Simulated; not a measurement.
Initial-state core-level shifts of neutral moscovium when its valence configuration changes from [Rn] 5f14 6d10 7s2 7p3. All-electron calculation, scalar-relativistic Kohn-Sham, PBE, spin-polarised, spherical densities, point nucleus; open shells are filled with parallel spins first (spin-orbit coupling, left out, can overturn this in heavy ions). Program: a radial shooting solver on a logarithmic mesh with Libxc functionals. Shifts are changes of the shell-averaged eigenvalues in eV (positive: less bound).

valence,1s,2p,3s,4d
5f13 6d10 7s2 7p4,-14.510,-15.229,-16.133,-15.475
5f14 6d9 7s2 7p4,-4.852,-4.983,-4.938,-4.885
5f13.5 6d10 7s2 7p3.5,-7.229,-7.583,-8.031,-7.711
5f14 6d10 7s1 7p4,-2.492,-2.425,-2.440,-2.448
5f14 6d8 7s2 7p5,-9.634,-9.912,-9.812,-9.699
5f13.5 6d9 7s2 7p4.5,-12.085,-12.580,-12.978,-12.598
5f14 6d9.5 7s2 7p3.5,-2.437,-2.500,-2.479,-2.454

Time and hardware: 8 timed runs behind this took 0.38 to 0.45 s of wall time each (median 0.39 s), on one thread (processor not recorded).
